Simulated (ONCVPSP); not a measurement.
Building the ONCV potential for caesium (PBE, scalar-relativistic).

ONCVPSP 4.0.1 was run on this input:

```
# ATOM AND REFERENCE CONFIGURATION
# atsym  z   nc   nv     iexc    psfile
  Cs 55.00    9    3        4      upf
#
#   n    l    f
    1    0    2.00
    2    0    2.00
    2    1    6.00
    3    0    2.00
    3    1    6.00
    3    2   10.00
    4    0    2.00
    4    1    6.00
    4    2   10.00
    5    0    2.00
    5    1    6.00
    6    0    1.00
#
# PSEUDOPOTENTIAL AND OPTIMIZATION
# lmax
    2
#
#   l,   rc,      ep,       ncon, nbas, qcut
    0    2.95    0.00    4    9    5.20
    1    2.90    0.00    4    8    4.70
    2    2.90    0.13    5    9    3.50
#
# LOCAL POTENTIAL
# lloc, lpopt,  rc(5),   dvloc0
    4    5    2.40    3.00
#
# VANDERBILT-KLEINMAN-BYLANDER PROJECTORs
# l, nproj, debl
    0    3    3.90
    1    1    3.40
    2    2    0.90
#
# MODEL CORE CHARGE
# icmod, fcfact, rcfact
    2    0.55    0.90
#
# LOG DERIVATIVE ANALYSIS
# epsh1, epsh2, depsh
   -2.00    5.00    0.02
#
# OUTPUT GRID
# rlmax, drl
    6.00    0.01
#
# TEST CONFIGURATIONS
# ncnf
    4
# nvcnf
#   n    l    f
    3
    5    0    2.00
    5    1    6.00
    6    0    0.00
#
    3
    5    0    2.00
    5    1    6.00
    6    0    0.50
#
    4
    5    0    2.00
    5    1    6.00
    6    0    0.00
    6    1    1.00
#
    3
    5    0    1.00
    5    1    6.00
    6    0    1.00
#
```

Command:

```bash
oncvpsp.x < Cs.dat > Cs.out
```

The program printed (shortened: citation, most of the input echo, consistency checks and plot data are left out):

```
ONCVPSP  (Optimized Norm-Conservinng Vanderbilt PSeudopotential)
scalar-relativistic version 4.0.1

#   n    l    f        energy (Ha)
    1    0    2.00    -1.3156316E+03
    2    0    2.00    -2.0636953E+02
    2    1    6.00    -1.8511681E+02
    3    0    2.00    -4.2903086E+01
    3    1    6.00    -3.6064756E+01
    3    2   10.00    -2.6030661E+01
    4    0    2.00    -8.0956195E+00
    4    1    6.00    -5.9097140E+00
    4    2   10.00    -2.7285956E+00
    5    0    2.00    -9.8238832E-01
    5    1    6.00    -4.9678609E-01
    6    0    1.00    -7.6670109E-02

Reference configufation results
  iterations    27
  all-electron total energy (Ha)   -7.78693031D+03

Begin loop to  construct optimized pseudo wave functions
and semi-local pseudopoentials for all angular momenta

   Wellstate for l =  0  n =  9
     eigenvalue =   3.8233
     asymptotic potential =   4.3233
     half-point radius =  4.8266

Calculating optimized projector #   1

 for l=   0

    Fraction of norm inside rc  0.963891
    Optimizing pswf for qcut=   5.20 a_B^-1,  ecut=  13.55 Ha
    Residual kinetic energy error=  4.58D-09 Ha

    Energy error per electron        Cutoff
         Ha          eV             Ha
         0.01000     0.27211        4.75
         0.00100     0.02721        7.00
         0.00010     0.00272        8.70
         0.00001     0.00027       10.24

Calculating optimized projector #   2

 for l=   0

    Fraction of norm inside rc  0.056196
    Optimizing pswf for qcut=   5.20 a_B^-1,  ecut=  13.55 Ha
    Residual kinetic energy error=  5.45D-09 Ha

    Energy error per electron        Cutoff
         Ha          eV             Ha
         0.01000     0.27211        1.48
         0.00100     0.02721        5.71
         0.00010     0.00272        7.95
         0.00001     0.00027        9.55

Calculating optimized projector #   3

 for l=   0

    Fraction of norm inside rc  0.156170
    Optimizing pswf for qcut=   5.20 a_B^-1,  ecut=  13.55 Ha
    Residual kinetic energy error=  7.06D-05 Ha

    Energy error per electron        Cutoff
         Ha          eV             Ha
         0.01000     0.27211        8.30
         0.00100     0.02721       10.00
         0.00010     0.00272       13.55
         0.00001     0.00027       29.23

Calculating optimized projector #   1

 for l=   1

    Fraction of norm inside rc  0.865837
    Optimizing pswf for qcut=   4.69 a_B^-1,  ecut=  11.02 Ha
    Residual kinetic energy error=  2.49D-07 Ha

    Energy error per electron        Cutoff
         Ha          eV             Ha
         0.01000     0.27211        2.74
         0.00100     0.02721        3.91
         0.00010     0.00272        7.14
         0.00001     0.00027        8.88

WARNING wellstate: moderately localized bound state found for n= 5 l=  2
WARNING scattering state with energy  0.05000000
WARNING will be used for the first projector

   Wellstate for l =  2  n =  5
     eigenvalue =   0.0500
     asymptotic potential =   0.5500
     half-point radius =  5.7178

   Wellstate for l =  2  n =  7
     eigenvalue =   0.9500
     asymptotic potential =   1.4500
     half-point radius =  6.7636

Calculating optimized projector #   1

 for l=   2

    Fraction of norm inside rc  0.458366
    Optimizing pswf for qcut=   3.50 a_B^-1,  ecut=   6.12 Ha
    Residual kinetic energy error=  1.19D-05 Ha

    Energy error per electron        Cutoff
         Ha          eV             Ha
         0.01000     0.27211        2.94
         0.00100     0.02721        4.23
         0.00010     0.00272        5.23
         0.00001     0.00027        6.40

Calculating optimized projector #   2

 for l=   2

    Fraction of norm inside rc  0.152035
    Optimizing pswf for qcut=   3.50 a_B^-1,  ecut=   6.12 Ha
    Residual kinetic energy error=  8.34D-05 Ha

    Energy error per electron        Cutoff
         Ha          eV             Ha
         0.01000     0.27211        3.60
         0.00100     0.02721        4.93
         0.00010     0.00272        6.03
         0.00001     0.00027        8.00

Construct Vanderbilt / Kleinmman-Bylander projectors

B matrix Hermiticity error, ll=   0
   1   2    3.7687E-05
   1   3   -3.3743E-04
   2   3    7.8957E-05

  Orthonormal projector coefficients  4.6563E+00 -1.1232E+00  6.0191E-01

B matrix Hermiticity error, ll=   2
   1   2   -3.7008E-05

  Orthonormal projector coefficients -9.7400E-01  7.1136E-01

Model core correction analysis
  based on d2Exc/dn_idn_j

d2excae - all-electron derivatives

   -2.477404D-02   -2.093954D-02   -1.413770D-03
   -2.093950D-02   -2.122553D-02   -2.696900D-03
   -1.412604D-03   -2.692987D-03   -3.025167D-02

d2excps - pseudofunction derivatives with no core correction

   -3.247415D-02   -2.429797D-02   -1.991026D-03
   -2.429899D-02   -2.284416D-02   -2.986507D-03
   -1.990119D-03   -2.982619D-03   -3.029851D-02

rms 2nd derivative error    3.078844E-03

amplitude prefactor, scale prefactor
   19.2183    1.0813

d2excps - pseudofunction derivatives with core correction

   -2.242772D-02   -2.000876D-02   -1.278690D-03
   -2.000870D-02   -2.091270D-02   -2.654649D-03
   -1.277516D-03   -2.650739D-03   -3.024969D-02

rms 2nd derivative error    9.052895E-04

Pseudoatom total energy  -20.573147

Diagnostic tests using Vanderbilt-Kleinman-Bylander pseudopotentials
  1 or more projectors used as specified by nproj input data

   l    rcore       rmatch      e in        delta e   norm test  slope test

   0   2.9615727   3.0514925  -0.9823883   0.0000004   1.0000837   1.0000788
   0   2.9615727   3.0514925  -0.0766701   0.0000003   1.0000109   1.0000087
   0   2.9615727   3.0514925   3.8233299   0.0000711   1.0001150   1.0001150

   1   2.9088978   2.9972182  -0.4967861  -0.0000004   0.9999986   1.0000012

   2   2.9088978   2.9972182   0.0500000   0.0000012   1.0000563   1.0000563
   2   2.9088978   2.9972182   0.9500000   0.0000029   1.0000850   1.0000850

 Testing for bound ghosts
   n   l    E NL Schr. Eq   E Basis Diag.   E Cutoff

   1   0       -0.982388       -0.982387     51.29
   2   0       -0.076670       -0.057878     51.29

   2   1       -0.496786       -0.496777     26.41

   3   2       -0.014105        0.004966     52.26

 Testing for highly-localized positive-energy ghosts
       l    <radius>/rc     E Basis Diag.   E Cutoff

Test configuration 0

   n   l     f        eae           eps        diff
   1   0  2.0000-1315.63155472
   2   0  2.0000 -206.36953090
   2   1  6.0000 -185.11681174
   3   0  2.0000  -42.90308616
   3   1  6.0000  -36.06475557
   3   2 10.0000  -26.03066084
   4   0  2.0000   -8.09561948
   4   1  6.0000   -5.90971403
   4   2 10.0000   -2.72859562
   5   0  2.0000   -0.98238832   -0.98238788    4.38D-07
   5   1  6.0000   -0.49678609   -0.49678647   -3.78D-07
   6   0  1.0000   -0.07667011   -0.07666982    2.93D-07

    Total energies and differences
      AE_ref= -7.78693031D+03  AE_tst= -7.78693031D+03  dif=  0.00D+00
      PS_ref= -2.05731467D+01  PS_tst= -2.05731467D+01  dif=  5.68D-14
      PSP excitation error= -5.68D-14

Test configuration 1

   n   l     f        eae           eps        diff
   1   0  2.0000-1315.82460355
   2   0  2.0000 -206.56249833
   2   1  6.0000 -185.30976430
   3   0  2.0000  -43.09603761
   3   1  6.0000  -36.25770439
   3   2 10.0000  -26.22361763
   4   0  2.0000   -8.28834043
   4   1  6.0000   -6.10238398
   4   2 10.0000   -2.92114000
   5   0  2.0000   -1.17371570   -1.17386021   -1.45D-04
   5   1  6.0000   -0.68612046   -0.68610172    1.87D-05

    Total energies and differences
      AE_ref= -7.78693031D+03  AE_tst= -7.78678833D+03  dif=  1.42D-01
      PS_ref= -2.05731467D+01  PS_tst= -2.04311576D+01  dif=  1.42D-01
      PSP excitation error= -8.94D-06

Test configuration 2

   n   l     f        eae           eps        diff
   1   0  2.0000-1315.72140573
   2   0  2.0000 -206.45934914
   2   1  6.0000 -185.20662506
   3   0  2.0000  -42.99289667
   3   1  6.0000  -36.15456517
   3   2 10.0000  -26.12047336
   4   0  2.0000   -8.18534318
   4   1  6.0000   -5.99941888
   4   2 10.0000   -2.81825321
   5   0  2.0000   -1.07160835   -1.07166357   -5.52D-05
   5   1  6.0000   -0.58532635   -0.58532134    5.01D-06
   6   0  0.5000   -0.14088201   -0.14088270   -6.92D-07

    Total energies and differences
      AE_ref= -7.78693031D+03  AE_tst= -7.78687627D+03  dif=  5.40D-02
      PS_ref= -2.05731467D+01  PS_tst= -2.05190968D+01  dif=  5.40D-02
      PSP excitation error= -3.06D-06

Test configuration 3

   n   l     f        eae           eps        diff
   1   0  2.0000-1315.67832270
   2   0  2.0000 -206.41633766
   2   1  6.0000 -185.16358966
   3   0  2.0000  -42.94996069
   3   1  6.0000  -36.11162617
   3   2 10.0000  -26.07753464
   4   0  2.0000   -8.14242884
   4   1  6.0000   -5.95649331
   4   2 10.0000   -2.77530781
   5   0  2.0000   -1.02874967   -1.02868896    6.07D-05
   5   1  6.0000   -0.54196213   -0.54178818    1.74D-04
   6   1  1.0000   -0.04760670   -0.04761666   -9.96D-06

    Total energies and differences
      AE_ref= -7.78693031D+03  AE_tst= -7.78687993D+03  dif=  5.04D-02
      PS_ref= -2.05731467D+01  PS_tst= -2.05228181D+01  dif=  5.03D-02
      PSP excitation error=  5.93D-05

Test configuration 4

   n   l     f        eae           eps        diff
   1   0  2.0000-1316.07288693
   2   0  2.0000 -206.80760847
   2   1  6.0000 -185.55490609
   3   0  2.0000  -43.34007541
   3   1  6.0000  -36.50172712
   3   2 10.0000  -26.46773890
   4   0  2.0000   -8.52730272
   4   1  6.0000   -6.34041604
   4   2 10.0000   -3.15601258
   5   0  1.0000   -1.35535859   -1.36149917   -6.14D-03
   5   1  6.0000   -0.84508287   -0.84713914   -2.06D-03
   6   0  1.0000   -0.27258316   -0.27292452   -3.41D-04

    Total energies and differences
      AE_ref= -7.78693031D+03  AE_tst= -7.78576598D+03  dif=  1.16D+00
      PS_ref= -2.05731467D+01  PS_tst= -1.94057509D+01  dif=  1.17D+00
      PSP excitation error= -3.06D-03
```

The run took about 7.2 s on one core of a shared server CPU.
